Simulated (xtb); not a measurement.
C6H14O3, charge +1, doublet, geometry from GFN2-xTB (a state made from the parent by changing its charge; the spin is typed, not shown lowest).

The xtb input:
```
$ xtb coord --gfn 1 --chrg 1 --uhf 1 --json

# file coord
$coord
     -8.1661228053       0.0273996115      -0.0822893524  c
     -6.1017324886       1.3081867959       0.9736680631  o
     -3.9860057397       1.6210421052      -0.4993619048  c
     -2.1450105685      -0.7293513440      -0.2682238333  c
      0.0335285225      -0.3259320818      -1.6558596477  o
      2.1593656273       0.5898051987      -0.4407239866  c
      3.9898861979      -1.6587641000       0.3077197518  c
      6.0489379060      -0.7949688145       1.6336756614  o
      8.1626756236       0.0061104672       0.2525333428  c
     -9.7641695136       0.3559890073       1.1731326807  h
     -7.8085145484      -2.0151403311      -0.1712054452  h
     -8.5966266995       0.7011744693      -1.9899108433  h
     -4.4265482370       1.8795435244      -2.5079501397  h
     -2.9704969481       3.2693281463       0.2317877593  h
     -3.1131656202      -2.3603883430      -1.0940333939  h
     -1.7791068863      -1.0378707145       1.7453059598  h
      1.7176481361       1.6353134870       1.2899319660  h
      3.1714507644       1.7937962566      -1.7844711763  h
      4.5063746905      -2.6555396208      -1.4344069895  h
      2.9340413533      -2.9149419858       1.5686295874  h
      7.8244827719       1.8599126903      -0.6174103557  h
      9.7080157727       0.1898835927       1.6001089475  h
      8.6620131887      -1.3367990258      -1.2393051448  h
$end
```

Problem. Give the total energy at the level GFN1-xTB (xtb).

Solution. -33.824470 Ha

Problem. Estimate the Mulliken partial charges (not the CM5 ones) in atom order that GFN1-xTB returns for this input.

Solution. C1 0.17, O2 -0.38, C3 0.21, C4 0.20, O5 -0.38, C6 0.20, C7 0.21, O8 -0.38, C9 0.17, H10 0.09, H11 0.06, H12 0.06, H13 0.06, H14 0.08, H15 0.08, H16 0.06, H17 0.06, H18 0.08, H19 0.06, H20 0.08, H21 0.06, H22 0.09, H23 0.06
